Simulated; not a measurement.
The numbers below are computed, except where a source is named.
The mendelevium ion Md+, 100 electrons, occupied as [Rn] 5f13 6f1 (not the ground configuration).

Code: a radial shooting solver on a logarithmic mesh with Libxc functionals. Model: Dirac Kohn-Sham, PBE, spin-unpolarised, spherical densities, finite nucleus; open shells are shared between the two j in proportion to 2j + 1; Fermi nuclear charge, rms radius 5.89 fm (estimated from 0.836 A^(1/3) + 0.57 fm).

Energy parts (eV):
total: -974454.75
kinetic: 1263216.36
electron-nucleus: -2579776.33
Hartree: 357663.02
exchange-correlation: -15557.80

Orbitals (lengths in bohr, moments of r in powers of bohr):
| orbital | occ. | eigenvalue (eV) | <r^2> | <r> |
|---|---|---|---|---|
| 1s1/2 | 2 | -145775.2 | 0.0001990 | 0.01181 |
| 2s1/2 | 2 | -28251.10 | 0.002882 | 0.04866 |
| 2p1/2 | 2 | -27378.00 | 0.001934 | 0.03877 |
| 2p3/2 | 4 | -21219.69 | 0.003088 | 0.05031 |
| 3s1/2 | 2 | -7342.706 | 0.01874 | 0.1274 |
| 3p1/2 | 2 | -6932.454 | 0.01663 | 0.1188 |
| 3p3/2 | 4 | -5479.248 | 0.02264 | 0.1394 |
| 3d3/2 | 4 | -4833.522 | 0.01678 | 0.1196 |
| 3d5/2 | 6 | -4556.504 | 0.01835 | 0.1255 |
| 4s1/2 | 2 | -1973.868 | 0.08529 | 0.2746 |
| 4p1/2 | 2 | -1781.412 | 0.08393 | 0.2712 |
| 4p3/2 | 4 | -1385.172 | 0.1094 | 0.3103 |
| 4d3/2 | 4 | -1081.550 | 0.1062 | 0.3037 |
| 4d5/2 | 6 | -1011.609 | 0.1139 | 0.3148 |
| 4f5/2 | 6 | -611.4959 | 0.1025 | 0.2970 |
| 4f7/2 | 8 | -591.9516 | 0.1060 | 0.3023 |
| 5s1/2 | 2 | -462.3266 | 0.3470 | 0.5569 |
| 5p1/2 | 2 | -382.1121 | 0.3685 | 0.5726 |
| 5p3/2 | 4 | -278.6901 | 0.4814 | 0.6547 |
| 5d3/2 | 4 | -161.3187 | 0.5797 | 0.7142 |
| 5d5/2 | 6 | -146.0869 | 0.6262 | 0.7423 |
| 6s1/2 | 2 | -72.7811 | 1.700 | 1.232 |
| 6p1/2 | 2 | -48.9011 | 2.122 | 1.372 |
| 6p3/2 | 4 | -33.2756 | 3.094 | 1.655 |
| 5f5/2 | 5.57143 | -17.8442 | 1.386 | 1.060 |
| 5f7/2 | 7.42857 | -15.6932 | 1.511 | 1.102 |
| 6f5/2 | 0.428571 | -2.4894 | 84.19 | 8.717 |
| 6f7/2 | 0.571429 | -2.4837 | 84.69 | 8.746 |

The highest occupied level is 6f7/2 at -2.484 eV. Summed over all electrons, <r^2> = 136.6 bohr^2, which gives a Langevin (diamagnetic) susceptibility term of -108 x 10^-6 cm^3/mol.

The run behind this took 0.25 s (wall time) on one thread (processor not recorded).
